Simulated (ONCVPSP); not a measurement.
Scattering properties, ONCV potential for Tb (Z = 65)

| Quantity | Value |
| --- | --- |
| Element | Tb (Z = 65) |
| Generator | ONCVPSP 4.0.1 |
| Type | optimised norm-conserving Vanderbilt (ONCV) |
| Functional | PBE |
| Relativity | scalar-relativistic |
| Frozen core | [Kr] 4d10 4f8 |
| Valence charge | 11 |
| Reference configuration | 5s2 5p6 5d1 6s2 |
| Partial waves | 5s+6s: rc 2.45 bohr, ncon 5, nbas 9, qcut 4 1/bohr, 2 projectors; 5p: rc 2.05 bohr, ncon 4, nbas 8, qcut 8.3 1/bohr, 2 projectors, debl 4 Ha; 5d: rc 2.30 bohr, ncon 4, nbas 8, qcut 4.9 1/bohr, 2 projectors, debl 3.5 Ha |
| Local potential | polynomial inside 1.80 bohr (lpopt 5, dvloc0 3 Ha) |
| Core correction | none |

The phase is arctan(r·R′/R) of the radial function R(r), unwrapped; energies in Ha, scanned from -3 to 5 Ha. A pole is an energy at which the radial function vanishes at the test radius. The pseudo phase is shifted by a multiple of π to meet the all-electron one at the reference energy, and phase errors are pseudo minus all-electron; the curves can meet again beyond the range given. Levels narrower than the energy grid can be missing from the lists of poles.

**Question.** For each channel, where are the poles, and over which energies does the pseudopotential scatter like the atom?

**Answer.**

```
channel  radius (bohr)  reference energy (Ha)  poles, all-electron  poles, pseudo  unbroken range about the reference energy with phases within 0.05 rad  phase error 1 Ha above the reference energy (rad)
      s           2.49                  -0.15          -1.80, 2.27    -1.80, 2.15                                                              below 2.9                                             -0.004
      p           2.08                  -1.02                -0.44          -0.44                                                        the whole range                                             -0.000
      d           2.33                  -0.09                 0.79           0.79                                                        the whole range                                             -0.000
```

Phases in the p channel:

```tsv
E (Ha)	all-electron	pseudo
-2.98	1.239	1.239
-2.76	1.206	1.205
-2.54	1.160	1.160
-2.32	1.095	1.094
-2.10	0.991	0.991
-1.88	0.805	0.805
-1.66	0.413	0.412
-1.44	-0.338	-0.339
-1.22	-0.978	-0.978
-1.00	-1.281	-1.281
-0.78	-1.436	-1.436
-0.56	-1.532	-1.532
-0.34	-1.600	-1.600
-0.12	-1.655	-1.655
0.10	-1.705	-1.705
0.32	-1.754	-1.754
0.54	-1.807	-1.807
0.76	-1.869	-1.869
0.98	-1.948	-1.949
1.20	-2.059	-2.059
1.42	-2.228	-2.229
1.64	-2.508	-2.509
1.86	-2.964	-2.966
2.08	-3.507	-3.509
2.30	-3.909	-3.910
2.52	-4.148	-4.148
2.74	-4.292	-4.292
2.96	-4.386	-4.386
3.18	-4.452	-4.452
3.40	-4.501	-4.501
3.62	-4.539	-4.539
3.84	-4.570	-4.570
4.06	-4.595	-4.595
4.28	-4.616	-4.616
4.50	-4.635	-4.635
4.72	-4.652	-4.652
4.94	-4.666	-4.667
```

The ONCVPSP run behind this took 4.5 s of wall time on one thread (processor not recorded).
